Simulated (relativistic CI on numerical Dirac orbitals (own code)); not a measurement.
**What each ingredient does to the levels of Ts79+**

Base calculation: Dirac-Coulomb-Breit CI, KLI orbitals optimised for each configuration, model QED, unscaled Slater integrals.

CI space (outside the closed core [Ar] 3d10): 4s²4p⁶4d², 4s²4p⁶4d4f, 4s²4p⁵4d³, 4s²4p⁵4d²4f, 4s4p⁶4d³, 4s4p⁶4d²4f, 4s²4p⁶4f5s, 4s²4p⁶4d5s, 4s²4p⁶4d5p, 4s²4p⁵4d²5s, 4s²4p⁶4d5d, 4s²4p⁶4d5f, 4s²4p⁶5s5p, 4s²4p⁶4d5g, 4s²4p⁶4d6s, 4s²4p⁶4d7s, 4s²4p⁶4f², 4s²4p⁵4f³, 4s4p⁶4f³, 4p⁶4d⁴, 4p⁵4d⁵, 4p⁵4d⁴4f, 4s²4p⁶4f5p, 4s²4p⁵4f²5p, 4s4p⁶4f²5p, 4s²4p⁶5s², 4s²4p⁵4f5s², 4s4p⁶4f5s², 4s²4p⁶5p², 4s²4p⁵4f5p², 4s4p⁶4f5p², 4s4p⁶4d5s², 4s4p⁵4d4f5s², 4p⁶4d4f5s², 4p⁶4d²5s², 4p⁵4d³5s², 4p⁵4d²4f5s². Double excitations out of closed p, d and f shells are left out; levels of such configurations are missing from the list, as are those of other unlisted configurations, and high levels can miss mixing partners. These lack a partner that the ground configuration has and come out too high: 4s²4p⁵4d²5s.

The lowest level and the first level of each name with at least 55 % of one term (blank where a level has no safe partner in the second run):

| Level | Base (eV) | Shift (eV) |
| --- | --- | --- |
| 4s²4p⁶4d² ³F2 | 0.000 | 0.000 |
| 4s²4p⁶4d² ³P0 | 18.125 | -8.304 |
| 4s²4p⁶4d² ³F3 | 198.243 | -198.243 |
| 4s²4p⁶4d² ¹G4 | 208.997 |  |
| 4s²4p⁶4d² ³P1 | 209.165 | -199.344 |
| 4s²4p⁶4d² ³F4 | 402.527 |  |
| 4s²4p⁶4d² ¹S0 | 427.080 | -389.986 |
| 4s²4p⁶4d4f ³H°4 | 577.890 |  |
| 4s²4p⁶4d4f ³H°5 | 659.163 |  |
| 4s²4p⁵4d³ ³I°7 | 736.045 | -431.856 |

At this charge energies of transitions that change n are usually good to better than 1 %, and those within a shell (Δn = 0) to a few per cent.

(1) One thing was changed in a second run, which moved the levels as shown. Which?
A. QED terms removed
B. non-relativistic limit
C. one mean potential for all configurations
D. Breit term removed
E. configuration mixing switched off

Answers

(1) B. Non-relativistic limit. Without relativity the fine structure collapses and s electrons lose their extra binding.

LS names give the leading component of a level, which can be under half, so a name can repeat, a term be missing and a line seem to break the LS rules.

Timing: of two timed runs behind this, the shorter took 5.1 s of wall time and the longer 8.3 s, on one thread of Intel Xeon Platinum 8488C (Sapphire Rapids). The hosts were shared, so the times are rough.
